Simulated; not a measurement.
`NBOC[SiH2]F` → `CBO[SiH](N)F`  (isomerisation)

Gas-phase electronic energies from the program, PBE0-D4/def2-TZVP geometries. CCSD(T)/CBS adds triple-zeta CCSD(T) − MP2 to the extrapolated MP2 energy (def2 sets, frozen cores). Functionals use def2-TZVPP. B3LYP here is the variant with VWN-RPA as its local correlation; programs differ in this. Each species was taken in one conformer, which may not be the lowest.

Question: Is it downhill or uphill in electronic energy at CCSD(T)/CBS, and by how much? (Best estimate.)

Answer: Computed: Downhill: ΔE = -186.9 kJ/mol.

Question: What do these levels give: PBE-D4, PBE0-D4, B3LYP-D4, ωB97X-V, PBE, r2SCAN, HF/def2-TZVPP, MP2/def2-TZVPP, SCS-MP2/def2-TZVPP, SCS-MP2/def2-QZVPP, MP2/CBS(def2), CCSD/CBS(def2)? (Estimate.)

Answer: The calculation gave: PBE-D4 -165.3, PBE0-D4 -175.4, B3LYP-D4 -178.3, ωB97X-V -178.0, PBE -165.2, r2SCAN -184.5, HF/def2-TZVPP -196.2, MP2/def2-TZVPP -191.0, SCS-MP2/def2-TZVPP -186.9, SCS-MP2/def2-QZVPP -189.8, MP2/CBS(def2) -194.6, CCSD/CBS(def2) -189.8 kJ/mol.

Largest T1 diagnostic among the species: 0.012.

From PBE to PBE0 (25 % exact exchange), in def2-TZVPP and without D4, ΔE moves by −10.0 kJ/mol. In def2-TZVPP, CCSD(T) changes the Hartree–Fock value by +12.9 kJ/mol (the triples alone add +2.9 kJ/mol) and MP2 changes it by +5.2 kJ/mol.

Wall-clock times of runs on species here (13 atoms): PBE0-D4/def2-TZVPP single point (2 runs), 2.1 to 2.2 s each; PBE-D4/def2-TZVPP single point (2 runs), 2.1 to 2.7 s each; MP2/def2-QZVPP single point (2 runs), 3.9 to 4.2 s each; PBE0-D4/def2-TZVP relaxation (2 runs), 14 to 32 s each. They ran on one NVIDIA H100 GPU, with 2 threads of AMD EPYC 7R13. The hosts and some GPUs were shared with other jobs. The program was a development build.
